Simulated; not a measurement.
An input meant for (FSn)4S6 adamantane (Sn4S6F4) (charge 0, singlet).

```yaml
crystal:
  periodic: [false, false, false]
  atoms:
    - {symbol: Sn, position_ang: [-0.833261, 1.331320, 1.629000]}
    - {symbol: F, position_ang: [-1.550674, 2.476284, 3.029581]}
    - {symbol: S, position_ang: [1.523094, 1.091736, 2.211429]}
    - {symbol: Sn, position_ang: [2.206072, -0.347730, 0.364917]}
    - {symbol: F, position_ang: [4.103102, -0.646971, 0.679506]}
    - {symbol: S, position_ang: [2.132621, 0.722486, -1.825640]}
    - {symbol: Sn, position_ang: [-0.283450, 0.999818, -2.010118]}
    - {symbol: F, position_ang: [-0.527388, 1.860270, -3.738506]}
    - {symbol: Xx, position_ang: [-1.238945, 2.585976, -0.422689]}
    - {symbol: S, position_ang: [-1.525315, -1.089732, -2.210980]}
    - {symbol: Sn, position_ang: [-1.088907, -1.983508, 0.015971]}
    - {symbol: F, position_ang: [-2.026343, -3.688861, 0.030268]}
    - {symbol: S, position_ang: [-2.130163, -0.724680, 1.826992]}
    - {symbol: S, position_ang: [1.239555, -2.586416, 0.420269]}
basis:
  gaussian: {orbitals: def2-TZVPP, fitting: {mean_field: def2-universal-jkfit}}
hamiltonian: {xc: {name: revPBE}}
```

```sh
$ dft run in.yaml --threads 2 --pin off --events-out ev --progress --plain --max-ram 32768MiB --backend cpu
```

Task: Predict how the program answers.

Result: The program refused the input. An element symbol is wrong.
```
Error: YAML parse error: error: line 12 column 16: `Xx` is not an element symbol (H … Og, case-exact)
10 |     - {symbol: Sn, position_ang: [-0.283450, 0.999818, -2.010118]}
11 |     - {symbol: F, position_ang: [-0.527388, 1.860270, -3.738506]}
12 |     - {symbol: Xx, position_ang: [-1.238945, 2.585976, -0.422689]}
13 |     - {symbol: S, position_ang: [-1.525315, -1.089732, -2.210980]}
14 |     - {symbol: Sn, position_ang: [-1.088907, -1.983508, 0.015971]}
```

Cost: the run behind this (14 atoms in its input) lasted 0.05 s of wall time on 2 threads of AMD EPYC 7R13. The host was shared, and the program was a development build.
